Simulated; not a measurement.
Question: These are the eigenvalues of the occupied orbitals of an atom or ion with whole-number occupations (hartree). Method: scalar-relativistic Kohn-Sham, exchange-only LDA, spin-polarised, spherical densities, point nucleus; computed with a radial shooting solver on a logarithmic mesh with Libxc functionals.

orbital  eigenvalue
1s up     -3635.793
1s down   -3635.793
2s up     -672.8617
2s down   -672.8539
2p up     -572.5427
2p down   -572.5360
3s up     -174.7018
3s down   -174.6975
3p up     -146.3465
3p down   -146.3420
3d up     -119.2376
3d down   -119.2315
4s up     -51.22810
4s down   -51.21994
4p up     -41.91700
4p down   -41.90854
4d up     -31.71680
4d down   -31.70672
4f up     -20.58719
4f down   -20.57557
5s up     -19.36514
5s down   -19.31673
5p up     -16.37865
5p down   -16.32284
5d up     -12.90534

Which element is it, and in what charge state? The configuration may be excited. Open shells, if any, are filled with parallel spins first.

Answer: Z = 86, radon, charge +17: Rn17+ in [Xe] 4f14 5d1. The list shows which subshells hold electrons but not how many an open one holds; the 1s level, -3635.8 hartree, gives Z - s = 85.3 by -(Z - s)^2/2, which with screening and relativity narrows Z to a few neighbours, and the depths of the outer levels then fix element, charge and occupations together.

The calculation behind this took 0.3 s of wall time on one thread (processor not recorded).
